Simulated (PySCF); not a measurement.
Computed data (PySCF 2.14.0 with density-fitted response routines): σ from GIAO-PBE0/pcSseg-1, GFN2-xTB structure. Single conformer, gas phase, non-relativistic, equivalent nuclei averaged.

Referencing at the same level of theory: 1H (σref 31.72) and 13C (σref 186.93) against TMS. Acid and N–H amide carbonyl carbons lie up to 10 ppm further downfield in solution (hydrogen bonding). Shifts are as computed. Against solution values, carbons near 30 ppm lie about +3 ppm off and those near 130 ppm about +5 ppm. Of 1211 compounds with measured shifts, 218 miss one by over three times the rms of a fit or turn the order of signals round; such compounds aren't used in these exercises. OH and NH positions are gas-phase values without hydrogen bonding to other molecules.

(1) Order these molecules by the shift of their most deshielded carbon, lowest δ first.
A. C=CC(=O)OCC
B. C/C=C/CF
C. CC/C=C/F

(2) Order these molecules by the shift of their most deshielded carbon-bound hydrogen, lowest δ first.
A. C=CC(=O)OCC
B. C=CCC(=O)OC
C. O=C(O)c1ccccc1F

(3) How many 13C and 1H signals does each give (equivalence by symmetry and fast rotation, but not about amide C–N or C=N bonds)? `C/C=C/CF`, `C=CC(=O)OCC`, `C=CCC(=O)OC`, `O=C(O)c1ccccc1F`, `CC/C=C/F`

Answers

(1) B (133.2 ppm, alkene CH), C (158.2 ppm, alkene CH), A (172.3 ppm, ester carbonyl carbon).

(2) B (6.40 ppm, hydrogen on an alkene CH), A (6.98 ppm, hydrogen on a β carbon of a C=C–C=O unit), C (8.68 ppm, hydrogen on an aromatic CH).

(3) C/C=C/CF: 4 C, 4 H; C=CC(=O)OCC: 5 C, 5 H; C=CCC(=O)OC: 5 C, 5 H; O=C(O)c1ccccc1F: 7 C, 5 H; CC/C=C/F: 4 C, 4 H.

Time and hardware: 5 timed runs behind this (PBE0/pcSseg-1 NMR shielding; inputs of 12 to 15 atoms) took 7.5 to 84 s of wall time each (median 14 s), on one thread of Arm Neoverse V1 (where recorded). Some hosts were shared, so the times are rough.
